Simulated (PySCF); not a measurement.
Z-matrix (Å, degrees):
```
C
C 1 1.3779
H 2 1.0830 1 122.16
H 2 1.0831 3 118.32 1 -180.00
H 1 1.0920 2 120.73 3 -180.00
S 1 1.6626 5 115.21 2 -180.00
```
Charge +1, spin multiplicity 3.

Q: What is the computed highest occupied spin orbital and total energy (PySCF with B3LYP-D3(BJ)/def2-TZVP)?

A: 
highest occupied spin orbital: -14.02 eV
total energy: -475.8907 Ha
